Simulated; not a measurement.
Species: Mt0.9+. Configuration: [Ne] 3s1.1 3p6 3d10 4s2 4p6 4d10 4f14 5s2 5p6 5d10 5f14 6s2 6p6 6d7 7s2 (fractional occupations, a model configuration).

Method: scalar-relativistic Kohn-Sham, PBE, spin-unpolarised, spherical densities, finite nucleus; Fermi nuclear charge, rms radius 6.02 fm (estimated from 0.836 A^(1/3) + 0.57 fm); computed with a radial shooting solver on a logarithmic mesh with Libxc functionals.

Energy parts (eV):
part                       energy
total                 -1177524.29
kinetic                1521349.00
electron-nucleus      -3102050.91
Hartree                 420612.93
exchange-correlation    -17435.30

Orbitals (lengths in bohr, moments of r in powers of bohr; r(max) is where P^2 peaks):
\begin{tabular}{lrrrrr}
orbital & occ. & eigenvalue (eV) & r(max) & <r^2> & <r^4> \\ \hline
1s & 2 & -178659.2 & 0.005669 & 0.0001548 & 7.402e-08 \\
2s & 2 & -35995.25 & 0.03617 & 0.002257 & 9.171e-06 \\
2p & 6 & -27605.33 & 0.03304 & 0.002283 & 0.00001054 \\
3s & 1.1 & -9635.566 & 0.1041 & 0.01458 & 0.0003227 \\
3p & 6 & -7382.391 & 0.1117 & 0.01711 & 0.0004582 \\
3d & 10 & -5940.197 & 0.09229 & 0.01452 & 0.0003650 \\
4s & 2 & -2728.514 & 0.2302 & 0.06491 & 0.005996 \\
4p & 6 & -1994.614 & 0.2551 & 0.08070 & 0.009399 \\
4d & 10 & -1442.138 & 0.2572 & 0.08661 & 0.01133 \\
4f & 14 & -920.2660 & 0.2162 & 0.07813 & 0.01028 \\
5s & 2 & -695.2406 & 0.4594 & 0.2521 & 0.08813 \\
5p & 6 & -451.8821 & 0.5222 & 0.3340 & 0.1569 \\
5d & 10 & -251.9625 & 0.5739 & 0.4302 & 0.2718 \\
6s & 2 & -125.8478 & 0.9211 & 1.082 & 1.647 \\
5f & 14 & -67.5211 & 0.6394 & 0.6578 & 0.7410 \\
6p & 6 & -62.5703 & 1.116 & 1.702 & 4.237 \\
7s & 2 & -15.8585 & 2.173 & 6.990 & 73.83 \\
6d & 7 & -15.3190 & 1.474 & 3.824 & 25.31 \\
\end{tabular}

The highest occupied level is 6d at -15.319 eV. The electron density at the nucleus is 3.029e+07 e/bohr^3 (large components only). The density falls to 0.001 e/bohr^3 at r = 4.21 bohr.

Timing: the calculation behind this took 0.18 s of wall time on one thread of Arm Neoverse V2. The host was shared, so the time is rough.
